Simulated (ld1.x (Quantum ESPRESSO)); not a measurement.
# Pseudopotential generation for Es: PAW, LDA (PZ), scalar-relativistic.

- Element: einsteinium
- Generator: ld1.x (Quantum ESPRESSO) 7.5
- Type: PAW
- Functional: LDA (PZ)
- Relativity: scalar-relativistic
- Frozen core: [Xe] 4f14 5d10
- Valence charge: 21
- Reference configuration: 5f11 6s2 6p6 6d0 7s2 7p0
- Partial waves: 6s (bound): rcut 1.95, rcutus 2.40 bohr; 7s (bound): rcut 1.95, rcutus 2.40 bohr; 6p (bound): rcut 2.15, rcutus 2.70 bohr; 7p (bound, empty): rcut 2.15, rcutus 2.70 bohr; 6d (bound, empty): rcut 2.50, rcutus 2.75 bohr; 6d channel at 2.8 Ry: rcut 2.50, rcutus 2.75 bohr; 5f (bound): rcut 1.20, rcutus 1.50 bohr; 5f channel at 0.4 Ry: rcut 1.20, rcutus 1.50 bohr
- Local potential: all-electron potential smoothed inside 2.50 bohr (lloc = -1)
- Core correction: a·sin(br)/r model core inside 1.55 bohr
- Augmentation charge: BESSEL, radius 0.90 bohr

All-electron outer shells of the reference configuration (LDA (PZ), scalar-relativistic, ld1.x):

```tsv
shell	level (eV)	outermost node (bohr)	outermost maximum (bohr)
5p	-272.09	0.36	0.62
5d	-131.49	0.38	0.69
6s	-58.44	0.67	1.15
6p	-24.74	0.77	1.43
5f	-4.69	0.38	0.84
7s	-4.22	1.53	3.21
7p	-0.91	2.02	4.98
6d	-0.81	0.93	2.41
```

Q: Is the overlap operator S = 1 + Σ q|β⟩⟨β| positive definite (Bessel basis up to 400 Ry)?

A: No: its lowest eigenvalue is -2.276, in the p channel, so the generalised eigenproblem breaks down once the basis is large enough.

Its largest configuration-test error is +6.5 meV (5f11 6s2 6p6 6d0 7s1 7p0). Test run stopped at test 2 of 9 (negative rho).

The ghost test of this file was not conclusive. Its overlap operator is not positive definite in a basis up to 400 Ry (lowest eigenvalue s -0.03, p -2.28, d -0.42), so the file is unfit for use: the generalised eigenproblem breaks down once the basis is large enough, and its test numbers describe a broken file.

Run time: the run behind this took 3.2 s of wall time on one thread (processor not recorded).
